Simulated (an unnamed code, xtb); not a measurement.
## Relative energy of two structures of FH4NOSn

Structure X: a singlet given by its coordinates. Structure Y: a singlet given by its coordinates. Both are isolated molecules in the gas phase, relaxed with BLYP-D3(BJ)/def2-SVP.

X (Å):

```yaml
atoms:
  - { symbol: F, position_ang: [-1.6468, 2.5019, -0.0878] }
  - { symbol: N, position_ang: [0.1942, 2.6433, -2.1886] }
  - { symbol: O, position_ang: [-0.0520, 0.1005, -0.6807] }
  - { symbol: Sn, position_ang: [0.2859, 1.9420, 0.1946] }
  - { symbol: H, position_ang: [0.2127, 1.7035, -2.6141] }
  - { symbol: H, position_ang: [0.7366, 3.3032, -2.7616] }
  - { symbol: H, position_ang: [-0.7930, 2.9427, -2.1379] }
  - { symbol: H, position_ang: [-1.0193, 0.0423, -0.8377] }
```

Close contacts (Å): F1–Sn4 2.03, N2–Sn4 2.49, O3–Sn4 2.07, N2–H5 1.03, N2–H6 1.03, N2–H7 1.03, O3–H8 0.98.

Y (Å):

```xyz
8

F    -1.4616    2.1611   -2.7405
N     0.5882    1.3877   -0.7813
O    -0.2875   -0.3237   -2.6108
Sn   -1.5412    1.0550   -1.0459
H     0.8899    2.2707   -1.2220
H     0.9984    1.3555    0.1626
H     0.4673    0.0996   -2.0717
H    -0.4368    0.3525   -3.3157
```

Close contacts (Å): F1–Sn4 2.03, N2–Sn4 2.17, O3–Sn4 2.43, N2–H5 1.03, N2–H6 1.03, O3–H7 1.02, O3–H8 0.99, Sn4–H7 2.45.

Energies in hartree; the thermal terms are from BLYP-D3(BJ)/def2-SVP harmonic frequencies (ideal gas, rigid rotor, one conformer each, 298.15 K, 1 atm) and include the zero-point energy:

|  | X | Y |
| --- | --- | --- |
| E, CCSD(T)/def2-SVP | −445.026108 | −445.006972 |
| E, MP2/def2-SVP | −444.984008 | −444.964628 |
| E, MP2/def2-TZVPP | −445.673841 | −445.652716 |
| zero-point energy | 0.050323 | 0.050105 |
| H(298 K) − E | 0.058489 | 0.057751 |
| G(298 K) − E | 0.018245 | 0.018795 |

Question: Correct the CCSD(T) difference for the basis set by the MP2 change, then work out ΔE, ΔE₀, ΔH and ΔG for X → Y in kcal/mol (1 Eh = 627.51 kcal/mol) and the equilibrium ratio [Y]/[X].

Answer: 1. Differences Y − X: CCSD(T) +0.019136, MP2 in the small set +0.019380, MP2 in the large set +0.021125 Eh.
2. ΔE = +0.019136 + (+0.021125 − (+0.019380)) = +0.020881 Eh = +13.10 kcal/mol.
3. ΔE₀ = ΔE + ΔZPE = +0.020881 + (−0.000218) Eh = +12.97 kcal/mol.
4. ΔH = ΔE + (−0.000738) Eh = +12.64 kcal/mol.
5. ΔG = ΔE + (+0.000550) Eh = +13.45 kcal/mol, so ΔS = (ΔH − ΔG)/T = −11.3 J/(mol K).
6. kT = 0.9442 mEh, so K = [Y]/[X] = exp(−ΔG/kT) = exp(−22.70) ≈ 1.4 × 10^−10.

Structure X is favoured at this temperature. An error of 1 kcal/mol in ΔG would change K by a factor of 5.4. Mirror images and further conformers aren't counted.

Other levels gave ΔE = +10.0 (BLYP-D3(BJ)/def2-SVP); +16.2 (HF/def2-SVP); +12.2 (MP2/def2-SVP); +12.0 (CCSD(T)/def2-SVP) kcal/mol. The correlated steps freeze 7 core orbitals; the filled d shell of Sn is correlated, in a basis made for valence electrons. Atoms past krypton carry core potentials in the def2 sets, without spin–orbit terms. Programs: unnamed code.

Hardware: one thread of Intel Xeon 6975P-C (Granite Rapids). The unnamed code was a development build.
